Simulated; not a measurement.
Species: sum formula SOF2, net charge 1, doublet state. 
Coordinates optimised at B3LYP-D3(BJ)/def2-TZVP:
```
S
O 1 1.4254
F 1 1.5198 2 114.11
F 1 1.5198 2 114.11 3 -113.77
```
Charge +1, spin multiplicity 2.

Parts of the frozen-core correlation energy in cc-pVTZ (hartree). Frozen orbitals: 8; correlated occupied orbitals by spin: 13 and 12; virtual: 103 and 104.

The singles amplitudes are large for this state (largest 0.19), a sign of strong orbital relaxation from the unrestricted HF reference.

```tsv
term	value
reference (HF)	-670.94251
MP2 opposite-spin	-0.64255
MP2 same-spin	-0.23404
CCSD correlation	-0.89264
(T)	-0.03628
T1 diagnostic	0.036
largest doubles amplitude	0.048
<S^2> of the reference	0.806
```
